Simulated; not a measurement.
Numerical settings for the mendelevium ion Md+, [Rn] 5f13 7s1. Method: scalar-relativistic Kohn-Sham, BLYP, spin-polarised, spherical densities, finite nucleus; open shells are filled with parallel spins first (spin-orbit coupling, left out, can overturn this in heavy ions); Fermi nuclear charge, rms radius 5.89 fm (estimated from 0.836 A^(1/3) + 0.57 fm); computed with a radial shooting solver on a logarithmic mesh with Libxc functionals. The defaults (mesh step 0.008 in ln r, mesh end at 40 bohr or more with all orbitals vanishing there, Anderson mixing 0.5 over 9 steps, residual threshold near 1e-9 with the energy settled to 1e-9 hartree or 1e-11 of itself, here a cap of 87 iterations) give E = -35609.569 hartree and 7s at -9.993 eV in 16 iterations. Run on one thread of a shared host, so times are rough (Intel(R) Xeon(R) Platinum 8488C): 0.47 s of CPU time, 0.47 s wall, 16 iterations on 2398 mesh points. Changes against that run (0 stands for a change within the tolerance of the run):

| setting | iterations | converged | E (mhartree) | e(7s) (meV) | CPU (s) |
|---|---|---|---|---|---|
| mesh step in ln r 0.02 | 16 | yes | +0.00279 | 0 | 0.24 |
| mesh step in ln r 0.08 | 4 | no | diverged | - | 0.06 |
| mesh step in ln r 0.12 | 4 | no | diverged | - | 0.03 |
| mesh end (bohr) 3 | 15 | level above zero | +1.85e+03 | +3.41e+04 | 0.53 |
| mesh end (bohr) 12 | 16 | yes | +0.00679 | +0.624 | 0.63 |
| residual threshold 1e-13 | 30 | yes | 0 | 0 | 0.78 |
| residual threshold 1e-05 | 11 | yes | 0 | -0.0414 | 0.51 |
| mixing 2.5 | 24 | yes | 0 | 0 | 0.75 |
| linear mixing, mixing 0.8 | 87 | no | +4.22e+04 | -1.23e+05 | 5.8 |
| linear mixing, mixing 0.2 | 87 | no | 0 | 0 | 1.9 |
| mixing history 3 | 20 | yes | 0 | 0 | 0.56 |
| iteration cap 5 | 5 | no | +12.2 | +101 | 0.2 |

Settled on a wrong energy, with an occupied level pushed above zero by the early mesh end: mesh end (bohr) 3 (+1.85 hartree). Apart from these: no run marked as converged misses the energy by more than 1 mhartree. A mesh that ends early acts as a hard wall.
